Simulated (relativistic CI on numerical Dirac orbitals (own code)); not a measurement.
Inner-shell lines of Mo⁸⁺

Method of calculation: Dirac-Coulomb-Breit CI, orbitals from a KLI potential per configuration, QED by a radiative potential, valence Slater integrals scaled by 0.9 (own radial code, finite nucleus).

Configuration list (outside the closed core [Ne] 3s2 3d10): 3p6 4s2 4p4, 3p5 4s2 4p4 4d, 3p5 4s2 4p4 5s, 3p5 4s2 4p4 5d, 3p6 4s 4p5, 3p5 4s 4p5 5d, 3p5 4s 4p5 5s. Levels of other configurations are missing.

The table holds the strongest lines. The upper levels have an inner-shell vacancy. Auger decay, open to those above the ionisation limit, is not computed, and radiative decays to configurations outside the model are missing too. Absolute energies can be off by a few tenths of a per cent, so close lines can change order. LS names give the leading component, which can be well under half, for lower levels too. Brackets number the levels in order of energy.

| λ (Å) | Upper | Lower | A (s⁻¹) | gA (s⁻¹) |
| --- | --- | --- | --- | --- |
| 29.7081 | 3p5 4s2 4p4 4d 3P°_2 [24] | 3p6 4s2 4p4 3P_2 [1] | 3.45e+11 | 1.73e+12 |
| 29.6442 | 3p5 4s2 4p4 4d 3D°_3 [27] | 3p6 4s2 4p4 3P_2 [1] | 4.24e+11 | 2.97e+12 |
| 29.581 | 3p5 4s2 4p4 4d 3D°_2 [33] | 3p6 4s2 4p4 3P_2 [1] | 1.86e+11 | 9.29e+11 |
| 29.5527 | 3p5 4s2 4p4 4d 3G°_3 [37] | 3p6 4s2 4p4 3P_2 [1] | 1.71e+11 | 1.20e+12 |
| 29.5374 | 3p5 4s2 4p4 4d 1F°_3 [78] | 3p6 4s2 4p4 1D_2 [4] | 6.38e+11 | 4.46e+12 |
| 29.5166 | 3p5 4s2 4p4 4d 3F°_2 [65] | 3p6 4s2 4p4 3P_1 [3] | 2.56e+11 | 1.28e+12 |
| 29.4844 | 3p5 4s2 4p4 4d 1P°_1 [95] | 3p6 4s2 4p4 1S_0 [5] | 7.10e+11 | 2.13e+12 |
| 29.4724 | 3p5 4s2 4p4 4d 1D°_2 [80] | 3p6 4s2 4p4 1D_2 [4] | 2.89e+11 | 1.45e+12 |
| 29.4656 | 3p5 4s2 4p4 4d 3D°_1 [74] | 3p6 4s2 4p4 3P_1 [3] | 4.44e+11 | 1.33e+12 |
| 29.4581 | 3p5 4s2 4p4 4d 3F°_3 [83] | 3p6 4s2 4p4 1D_2 [4] | 1.51e+11 | 1.06e+12 |
| 29.4013 | 3p5 4s2 4p4 4d 3P°_2 [86] | 3p6 4s2 4p4 1D_2 [4] | 2.20e+11 | 1.10e+12 |
| 28.3604 | 3p5 4s2 4p4 4d 5F°_3 [123] | 3p6 4s2 4p4 3P_2 [1] | 1.47e+11 | 1.03e+12 |
| 28.3518 | 3p5 4s2 4p4 4d 3G°_3 [147] | 3p6 4s2 4p4 1D_2 [4] | 2.72e+11 | 1.91e+12 |
| 28.2427 | 3p5 4s2 4p4 4d 3F°_2 [152] | 3p6 4s2 4p4 1D_2 [4] | 1.72e+11 | 8.60e+11 |
| 25.9907 | 3p5 4s2 4p4 5d 3D°_3 [225] | 3p6 4s2 4p4 3P_2 [1] | 2.33e+11 | 1.63e+12 |
| 25.9519 | 3p5 4s2 4p4 5d 1P°_1 [277] | 3p6 4s2 4p4 1D_2 [4] | 3.39e+11 | 1.02e+12 |
| 25.9397 | 3p5 4s2 4p4 5d 3D°_2 [258] | 3p6 4s2 4p4 3P_1 [3] | 2.34e+11 | 1.17e+12 |
| 25.9332 | 3p5 4s2 4p4 5d 1D°_2 [281] | 3p6 4s2 4p4 1D_2 [4] | 2.49e+11 | 1.25e+12 |
| 25.9322 | 3p5 4s2 4p4 5d 1F°_3 [282] | 3p6 4s2 4p4 1D_2 [4] | 1.24e+11 | 8.65e+11 |
| 24.9894 | 3p5 4s2 4p4 5d 3D°_3 [340] | 3p6 4s2 4p4 3P_2 [1] | 1.31e+11 | 9.20e+11 |

Run time: the run behind this needed 3 s on one thread (processor not recorded).
